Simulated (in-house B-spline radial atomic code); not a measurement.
Results of a calculation; reference values are marked as such.
# From levels and matrix elements to observables: Bh96+

One electron outside the [He] 2s2 2p6 core, from an all-electron radial atomic-structure program (B-spline basis): Brueckner orbitals with a screened correlation potential on Dirac-Hartree-Fock, Breit and QED terms for the lowest states, dipole elements in length form with static core polarisation. The core's own polarisability, by RPA, is 7.756e-06 bohr³.

| state | removal energy (cm⁻¹) | size of the reduced dipole element to 3s1/2 (a.u.) |
| --- | --- | --- |
| 3s1/2 | 145008284 | - |
| 4s1/2 | 77474374 | - |
| 3p1/2 | 142656880 | 0.08271 |
| 3p3/2 | 123468166 | 0.1278 |
| 4p1/2 | 76527696 | 0.03641 |
| 4p3/2 | 68702353 | 0.01966 |

Use R = 109737.3 cm⁻¹, 1 hartree = 219474.6 cm⁻¹, c = 137.036 and 1 a.u. of rate = 4.1341e16 s⁻¹.

(1) Find the quantum defects of the two s states and predict 5s1/2.

(2) What are the wavelength, oscillator strength and rate of 3s1/2–3p3/2?

Results:

(1) With n* = 97 √(R/E): 3s1/2 has n* = 2.6684, δ = 0.3316; 4s1/2 has n* = 3.6506, δ = 0.3494. Ritz's form δ = δ0 + b/n*² gives b = -0.272, δ0 = 0.3697, so with n* ≈ 5 − 0.3494, δ = 0.3572 and E = R × 97²/(5 − 0.3572)² = 47899715 cm⁻¹. The program finds 48029462 cm⁻¹. In so highly charged an ion δ holds relativistic, Breit and QED shifts that Ritz's form doesn't follow, and the higher level lacks the last two.

(2) ΔE = 21540118 cm⁻¹ = 98.14400 hartree, λ = 0.46425 nm in vacuum. f = (2/3) ΔE D²/(2j + 1 of the lower state) = (2/3) × 98.14400 × 0.1278²/2 = 0.5343. A = (4/3) ΔE³ D²/(c³ (2j' + 1)) = 2.0000e-03 a.u. = 8.268e+13 s⁻¹, a partial lifetime of 1.209e-05 ns.

Run time: the calculation behind this needed 18 s of wall time on one thread (processor not recorded).
